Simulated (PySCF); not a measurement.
Isomers of C2H6OSi. Isolated molecules, 0 K electronic values unless said otherwise. One relaxed conformer stands for each flexible species; it need not be the lowest. Strings in code marks are SMILES.

These are PySCF 2.14.0 with B3LYP-D3(BJ)/def2-TZVP values and carry that method's errors. B3LYP has the VWN-RPA correlation part, as in Gaussian. Excitations are Tamm–Dancoff values on a coarser integration grid. The basis has no diffuse functions, so Rydberg states are missing or too high.

| species | S1 oscillator strength | S1 excitation (TDA) (eV) | S1–T1 gap (TDA) (eV) |
|---|---|---|---|
| `C/C=[SiH]/O` (C–Si–O–H torsion 0°) | 0.016 | 4.43 | 1.39 |
| `C/C=[SiH]\O` (C–Si–O–H torsion 0°) | 0.011 | 4.29 | 1.19 |
| `C1C[SiH]1O` (H–O–Si–C torsion 31°) | 0.000 | 5.71 | 0.32 |
| `C[Si@@H]1CO1` | 0.027 | 6.30 | 1.06 |
